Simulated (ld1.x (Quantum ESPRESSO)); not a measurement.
## Building the PAW potential for neodymium (LDA (PZ), scalar-relativistic).

neodymium, PAW, made with ld1.x (Quantum ESPRESSO) 7.5 (LDA (PZ), scalar-relativistic). Core [Kr] 4d10, reference 4f4 5s2 5p6 5d0 6s2 6p0. Waves: 5s (bound): rcut 1.90, rcutus 2.35 bohr; 6s (bound): rcut 1.90, rcutus 2.35 bohr; 5p (bound): rcut 2.70, rcutus 3.25 bohr; 6p (bound, empty): rcut 2.70, rcutus 3.25 bohr; 5d (bound, empty): rcut 2.20, rcutus 3.05 bohr; 5d channel at 0.4 Ry: rcut 2.20, rcutus 3.05 bohr; 4f (bound): rcut 0.90, rcutus 1.10 bohr; 4f channel at 1.6 Ry: rcut 0.90, rcutus 1.10 bohr. Local part: all-electron potential smoothed inside 1.95 bohr (lloc = -1). Core correction: Bessel-smoothed model core, default radius (core density twice the valence density). Augmentation charge: BESSEL, radius 0.75 bohr.

All-electron outer shells of the reference configuration (LDA (PZ), scalar-relativistic, ld1.x):

```csv
shell,level (eV),outermost node (bohr),outermost maximum (bohr)
4p,-225.46,0.32,0.59
4d,-116.56,0.29,0.62
5s,-40.57,0.72,1.32
5p,-22.16,0.77,1.50
6s,-3.64,1.77,3.74
5d,-2.06,0.88,2.27
4f,-1.94,–,0.67
6p,-1.28,2.13,5.04
```

What the tests gave:

* Configuration tests: test run stopped at test 1 of 9 (negative rho)
* Lowest eigenvalue of the overlap operator: -0.48 (p channel); it is negative, so in a basis up to 400 Ry S is not positive definite and the file is unfit for use

The ghost test of this file was not conclusive. Its overlap operator is not positive definite in a basis up to 400 Ry (lowest eigenvalue p -0.48), so the file is unfit for use: the generalised eigenproblem breaks down once the basis is large enough, and its test numbers describe a broken file.

Generation and tests took about 1.7 s on one core of a shared server CPU.
